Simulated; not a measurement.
`[SiH3][Zn][GaH2]` → Ga• + 5 H• + Si• + Zn (atom)  (atomization)

Isolated molecules relaxed with PBE0-D4/def2-TZVP; ΔE leaves out vibrations. CCSD(T)/CBS is the MP2 limit (def2-TZVPP, def2-QZVPP) plus CCSD(T) − MP2 in def2-TZVPP, frozen cores. This one scheme is used for every species, atoms too. For atomizations the MP2-based limit and the directly extrapolated one differ by several kJ/mol either way, and by 10 to 25 for some Ge, Se and Sn compounds, so smaller differences from it don't rank the levels. Functionals use def2-TZVPP. HSE06 is defined as in plane-wave codes. Open shells (•) are unrestricted, without spin–orbit coupling. Spin–orbit coupling would lower the free atoms: a little for Si; clearly for Ga. For Ga outer-core shells are correlated without core-valence functions, so the limit isn't a true one: a few kJ/mol of doubt a bond, and 10 to 20 or more in all where bonds break to atoms. Scalar relativity is left out up to krypton.

`[SiH3][Zn][GaH2]`:

```xyz
8

Si   -0.331    1.865    0.980
Zn    0.042   -0.241   -0.125
Ga    0.425   -2.398   -1.260
H    -1.317    2.719    0.253
H     0.922    2.669    1.100
H    -0.859    1.690    2.365
H     1.583   -3.396   -0.846
H    -0.464   -2.908   -2.467
```

Task: What is ΔE at CCSD(T)/CBS? (Best estimate.)

Result: The calculation gave: +1751.9 kJ/mol.

Task: What do these levels give: LDA (SPW92), BLYP-D4, HSE06-D4, PBE, r2SCAN0, CAM-B3LYP, MP2/def2-SVP, CCSD/def2-SVP, HF/def2-TZVPP, MP2/def2-TZVPP, HF/def2-QZVPP, MP2/def2-QZVPP? (Estimate.)

Result: The calculation gave: LDA (SPW92) 1937.5, BLYP-D4 1687.9, HSE06-D4 1722.7, PBE 1696.5, r2SCAN0 1752.7, CAM-B3LYP 1733.9, MP2/def2-SVP 1628.1, CCSD/def2-SVP 1634.0, HF/def2-TZVPP 1313.2, MP2/def2-TZVPP 1690.8, HF/def2-QZVPP 1316.6, MP2/def2-QZVPP 1712.5 kJ/mol.

Largest T1 diagnostic among the species: 0.017.

From BLYP to BHLYP (50 % exact exchange), in def2-TZVPP and without D4, ΔE moves by +46.2 kJ/mol. Leaving LDA and LC-ωPBE aside and taking each functional with its dispersion term where it has one, the values, not all of them listed here, spread over 95.7 kJ/mol, from revPBE-D4 to ωB97X-V. LDA lies +241.0 kJ/mol from PBE without D4, its usual overbinding. The D4 term adds +22.9 kJ/mol with B3LYP and +12.0 kJ/mol with PBE0; it sums over pairs of atoms, weighted by their polarisabilities, and B3LYP, whose exchange is more repulsive, gets the larger term.

B3LYP here is the variant with VWN-RPA as its local correlation; programs differ in this.

Wall-clock times of runs on species here (8 atoms): BLYP-D4/def2-TZVPP single point, 2.1 s; revPBE-D4/def2-TZVPP single point, 2.1 s; LC-wPBE/def2-TZVPP single point, 2.7 s; PBE0-D4/def2-TZVPP single point, 3.2 s; PBE0-D4/def2-TZVP relaxation, 14 s; PBE0-D4/def2-TZVP vibrational analysis, 1.8 min. They ran on 4 threads of Arm Neoverse V1. The hosts were shared with other jobs. The program was a development build.
